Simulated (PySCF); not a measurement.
# Relativistic effects on the NMR shieldings of Rh(C5H4BH2)(CO)2, C7H6BO2Rh

Cartesian coordinates in Å; atom numbers follow the order of the lines, from 1:
```xyz
17

Rh   -0.001    0.322   -0.846
C    -0.006   -0.800    1.089
B    -0.019   -2.264    0.667
C    -1.139    0.091    1.034
C    -0.694    1.451    1.058
C     0.718    1.439    1.055
C     1.140    0.072    1.030
H     1.025   -2.854    0.508
H    -1.073   -2.837    0.510
H    -2.180   -0.232    1.025
H    -1.329    2.335    1.058
H     1.366    2.314    1.051
H     2.176   -0.268    1.017
C     1.320    0.312   -2.153
O     2.141    0.301   -2.949
C    -1.325    0.315   -2.150
O    -2.148    0.304   -2.943
```

Calculated values (PySCF 2.14.0): GIAO shieldings, PBE0/pcSseg-1 (x2c-TZVPall-2c with s functions decontracted on Rh), gas phase, Gaussian nuclear model, PBE0-D3(BJ)/def2-SVP geometry.

Equivalent atoms are averaged.

Isotropic shieldings, SFX2C-1e:
```json
{"atoms": "Rh1", "σ (ppm)": "739"}
{"atoms": "O15/O17", "σ (ppm)": "-79.4"}
{"atoms": "C2", "σ (ppm)": "71.2"}
{"atoms": "C4/C7", "σ (ppm)": "85.8"}
{"atoms": "C5/C6", "σ (ppm)": "80.7"}
{"atoms": "C14/C16", "σ (ppm)": "-33.0"}
{"atoms": "B3", "σ (ppm)": "54.4"}
{"atoms": "H8/H9", "σ (ppm)": "25.75"}
{"atoms": "H10/H13", "σ (ppm)": "26.26"}
{"atoms": "H11/H12", "σ (ppm)": "25.35"}
```

Q: What does spin–orbit coupling add to each value?

A: 
```json
{"atoms": "Rh1", "place against the nearest atom past Zn": "itself", "spin change": "+602", "σ, full (ppm)": "1341"}
{"atoms": "O15/O17", "place against the nearest atom past Zn": "2 bonds away", "spin change": "+2.5", "σ, full (ppm)": "-77.0"}
{"atoms": "C2", "place against the nearest atom past Zn": "bonded", "spin change": "+0.1", "σ, full (ppm)": "71.3"}
{"atoms": "C4/C7", "place against the nearest atom past Zn": "bonded", "spin change": "+1.0", "σ, full (ppm)": "86.8"}
{"atoms": "C5/C6", "place against the nearest atom past Zn": "bonded", "spin change": "+0.5", "σ, full (ppm)": "81.2"}
{"atoms": "C14/C16", "place against the nearest atom past Zn": "bonded", "spin change": "+16.1", "σ, full (ppm)": "-17.0"}
{"atoms": "B3", "place against the nearest atom past Zn": "2 bonds away", "spin change": "+0.5", "σ, full (ppm)": "54.9"}
{"atoms": "H8/H9", "place against the nearest atom past Zn": "3 bonds away", "spin change": "-0.09", "σ, full (ppm)": "25.66"}
{"atoms": "H10/H13", "place against the nearest atom past Zn": "2 bonds away", "spin change": "-0.19", "σ, full (ppm)": "26.07"}
{"atoms": "H11/H12", "place against the nearest atom past Zn": "2 bonds away", "spin change": "-0.11", "σ, full (ppm)": "25.24"}
```

Spin change: spin–orbit X2C less spin-free X2C; at a heavy nucleus it also holds the spin-dependent field terms, which shield all compounds of the element alike (a few ppm at F already). Among H and C the largest spin change is at C14/C16 (bonded): shielded by 16.1 ppm, so its chemical shift falls against a spin-free estimate.

Q: How much does spin–orbit coupling lower the total energy, and what happens to the HOMO–LUMO gap?

A: With screened-nuclear spin–orbit coupling the energy falls by 11.3 eV, nearly all of it in the cores of the heavy atoms; the gap goes from 5.03 to 5.02 eV.

Run times: of two timed runs behind this (inputs of 17 atoms), the shorter took 87 s of wall time and the longer 4.8 min, on one thread of AMD EPYC 9R45. The hosts were shared with other jobs, which can slow a run.
